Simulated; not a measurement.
Species: neutral dubnium. Configuration: [Rn] 5f14 6d3 7s2.

All-electron calculation, Dirac Kohn-Sham, B86b exchange with PBE correlation, spin-unpolarised, spherical densities, point nucleus; open shells fill j = l - 1/2 first. Program: a radial shooting solver on a logarithmic mesh with Libxc functionals.

Energy parts (Ry):
part                        energy
total                  -79590.7312
kinetic                107824.5205
electron-nucleus      -215146.6724
Hartree                 28973.1594
exchange-correlation    -1241.7387

Orbitals (lengths in bohr, moments of r in powers of bohr; <r^-3> diverges for s and p1/2; r(max) is where P^2 peaks):
orbital	occ.	eigenvalue (Ry)	r(max)	<r^-3>
1s1/2	2	-11893.94	0.006165	-
2s1/2	2	-2343.309	0.03894	-
2p1/2	2	-2266.232	0.02651	-
2p3/2	4	-1708.037	0.03734	57760
3s1/2	2	-615.3585	0.1112	-
3p1/2	2	-580.8745	0.1021	-
3p3/2	4	-447.8548	0.1232	15210
3d3/2	4	-397.3182	0.09370	2742
3d5/2	6	-372.9308	0.09904	1928
4s1/2	2	-168.6491	0.2464	-
4p1/2	2	-152.6430	0.2416	-
4p3/2	4	-115.7507	0.2809	4315
4d3/2	4	-91.66958	0.2672	751.0
4d5/2	6	-85.35796	0.2777	510.8
4f5/2	6	-53.64739	0.2296	135.5
4f7/2	8	-51.84513	0.2340	124.3
5s1/2	2	-40.35610	0.4965	-
5p1/2	2	-33.59675	0.5049	-
5p3/2	4	-23.63201	0.5815	1157
5d3/2	4	-14.03581	0.6090	176.2
5d5/2	6	-12.58967	0.6320	117.2
5f5/2	6	-1.76503	0.7160	19.26
5f7/2	8	-1.52068	0.7311	17.13
6s1/2	2	-6.08933	1.022	-
6p1/2	2	-3.96340	1.096	-
6p3/2	4	-2.30208	1.311	175.6
6d3/2	3	-0.23532	1.777	10.42
6d5/2	0	-0.15718	1.923	5.859
7s1/2	2	-0.45338	2.657	-

The highest occupied level is 6d3/2 at -3.202 eV. For comparison, the ionisation energy in NIST's Atomic Spectra Database is 6.8 eV (theoretical). In exact Kohn-Sham theory the highest level is minus the ionisation energy, but local and semilocal functionals leave it too shallow, through self-interaction and a potential that decays too fast; potentials with the right tail come closer.

Beside tabulated values, note that spin-unpolarised runs miss the spin-polarisation part of the exchange energy of open shells.

Cost: the calculation behind this took 0.43 s on one thread (processor not recorded).
